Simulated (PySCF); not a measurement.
Excitations are Tamm–Dancoff values on a coarser integration grid. The basis has no diffuse functions, so Rydberg states are missing or too high.

# H6Al2O2 (charge 0, multiplicity 1)

Level of theory: CAM-B3LYP-D3(BJ)/def2-TZVP // CAM-B3LYP-D3(BJ)/def2-SVP (PySCF). The relaxed molecule is a four-membered ring of two AlH2 units bridged by two OH groups, as in the drawn structure [OH+]1[AlH2-][OH+][AlH2-]1.

The HOMO is -9.20 eV, the dipole moment is 0.00 D and the LUMO is 0.27 eV. The HOMO–LUMO gap comes out as 9.47 eV and the S1 excitation (TDA) is 6.29 eV. The S1 oscillator strength comes out as 0.000. The T1 excitation (TDA) is 5.88 eV. The S1–T1 gap (TDA) is 0.41 eV. The vertical ionisation energy (Delta-SCF) comes out as 10.12 eV and the total energy is -639.1323 Ha. The cost is around 2.3 core-minutes (rough).

```xyz
10

O      0.0844     0.1727    -1.1881
Al    -1.4045    -0.2195    -0.1319
O     -0.0838    -0.1758     1.1872
Al     1.4048     0.2189     0.1314
H      0.0767     0.7040    -1.9910
H     -2.3773     1.0277    -0.1101
H     -1.9391    -1.6992    -0.2945
H     -0.0771    -0.7040     1.9921
H      1.9345     1.7006     0.2928
H      2.3812    -1.0254     0.1121
```
Charge 0, spin multiplicity 1.
